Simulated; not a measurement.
```xyz
9

C    -0.2933   -0.0582   -1.1768
C    -0.2941    0.2942    0.2710
C     0.5876   -0.1802    1.1340
Br    0.5861    0.2649    2.9630
H    -0.1834    0.8387   -1.7940
H    -1.2404   -0.5261   -1.4624
H     0.5169   -0.7460   -1.4249
H    -1.0639    0.9762    0.6212
H     1.3845   -0.8634    0.8688
```

The species carries charge 0 and has multiplicity 1.

Task: List the PBE/def2-TZVPP orbital energies in eV. (Estimate.)

Result: Computed: Occupied: -13088.92, -1682.04, -1516.44, -1516.33, -1516.33, -270.20, -269.37, -269.16, -228.83, -171.08, -170.76, -170.74, -67.72, -67.64, -67.63, -67.39, -67.39, -20.76, -19.17, -16.71, -13.98, -11.41, -11.04, -10.42, -9.30, -8.82, -8.14, -6.85, -5.92. Lowest empty: -1.03, -0.60, 0.90, 1.28, 1.97, 2.30, 2.52, 3.38.
